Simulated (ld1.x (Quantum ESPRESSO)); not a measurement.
**Cutoff test, Ho, PAW**

```
Element                 : holmium
Generator               : ld1.x (Quantum ESPRESSO) 7.5
Type                    : PAW
Functional              : PBEsol
Relativity              : scalar-relativistic
Frozen core             : [Kr] 4d10 4f10
Valence charge          : 11
Reference configuration : 5s2 5p6 5d1 6s1 6p0 (charge +1)
Partial waves           : 5s (bound): rcut 1.65, rcutus 2.15 bohr; 6s (bound): rcut 1.65, rcutus 2.15 bohr; 5p (bound): rcut 1.95, rcutus 2.10 bohr; 6p (bound, empty): rcut 1.95, rcutus 2.10 bohr; 5d (bound): rcut 2.45, rcutus 2.85 bohr; 5d channel at -0.25 Ry: rcut 2.45, rcutus 2.85 bohr
Local potential         : all-electron potential smoothed inside 2.25 bohr (lloc = -2)
Core correction         : Bessel-smoothed model core, default radius (core density twice the valence density)
Augmentation charge     : BESSEL, radius 1.55 bohr
```

The pseudo-atom Hamiltonian at the reference potential is diagonalised in spherical Bessel functions j_l(qr) that vanish at 20 bohr, with q² up to the cutoff. All-electron valence levels (Ry): 5s -4.4815, 6s -0.7119, 5p -2.6225, 6p -0.4284, 5d -0.6048.

How do the lowest levels (Ry) of each channel move with the cutoff, and are there ghosts?

| cutoff (Ry) | s #1 | s #2 | p #1 | p #2 | d #1 | f #1 | f #2 | Σ f·Δε (mRy) |
| --- | --- | --- | --- | --- | --- | --- | --- | --- |
| 8 | -4.4631 | -0.6756 | -2.5071 | -0.3972 | -0.5659 | -0.0734 | 0.0197 | 805.0 |
| 10 | -4.4768 | -0.6871 | -2.5727 | -0.4070 | -0.5994 | -0.0734 | 0.0196 | 338.6 |
| 12 | -4.4806 | -0.6964 | -2.6034 | -0.4134 | -0.6044 | -0.0734 | 0.0196 | 132.9 |
| 15 | -4.4811 | -0.7039 | -2.6193 | -0.4198 | -0.6046 | -0.0734 | 0.0196 | 28.8 |
| 18 | -4.4812 | -0.7103 | -2.6217 | -0.4231 | -0.6047 | -0.0734 | 0.0196 | 7.3 |
| 21 | -4.4814 | -0.7115 | -2.6221 | -0.4257 | -0.6048 | -0.0734 | 0.0196 | 3.2 |
| 25 | -4.4815 | -0.7117 | -2.6222 | -0.4279 | -0.6048 | -0.0734 | 0.0196 | 2.3 |
| 30 | -4.4815 | -0.7117 | -2.6224 | -0.4283 | -0.6048 | -0.0734 | 0.0196 | 0.9 |
| 35 | -4.4815 | -0.7118 | -2.6225 | -0.4284 | -0.6048 | -0.0734 | 0.0196 | 0.4 |
| 40 | -4.4815 | -0.7118 | -2.6225 | -0.4284 | -0.6048 | -0.0734 | 0.0196 | 0.3 |
| 400 | -4.4815 | -0.7119 | -2.6225 | -0.4284 | -0.6048 | -0.0734 | 0.0196 | 0.0 |

Result: no extra level below or beside the all-electron valence levels (s, p, d, f tested); 10 mRy is reached at 18 Ry and 1 mRy at 30 Ry.

Its largest configuration-test error is -366 meV.

Run time: the calculation behind this took 4.1 s of wall time on one thread (processor not recorded).
